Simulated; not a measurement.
Molecule: NO2, charge 0, multiplicity 2. 
Geometry from a B3LYP-D3(BJ)/def2-TZVP optimisation:
SMILES: [O-][N+]=O
```xyz
3

N      0.0134    -0.0054    -0.3206
O      1.0522     0.2917     0.1797
O     -1.0640    -0.2870     0.1008
```
Charge 0, spin multiplicity 2.

Parts of the frozen-core correlation energy in cc-pVDZ (hartree). Frozen orbitals: 3; correlated occupied orbitals by spin: 9 and 8; virtual: 30 and 31.

 The program attaches cautions to coupled-cluster runs of this state: large difference.

```json
[
 {"term": "reference (HF)", "value": "-204.04908"},
 {"term": "MP2 opposite-spin", "value": "-0.38430"},
 {"term": "MP2 same-spin", "value": "(withheld)"},
 {"term": "CCSD correlation", "value": "(withheld)"},
 {"term": "(T)", "value": "-0.02347"},
 {"term": "CCSDT minus CCSD(T)", "value": "(withheld)"},
 {"term": "T1 diagnostic", "value": "0.024"},
 {"term": "largest doubles amplitude", "value": "0.101"},
 {"term": "<S^2> of the reference", "value": "0.768"}
]
```

Problem. Some entries are withheld; supply them.

Solution. 
- MP2 same-spin, value: -0.15473
- CCSD correlation, value: -0.53112
- CCSDT minus CCSD(T), value: -0.00057
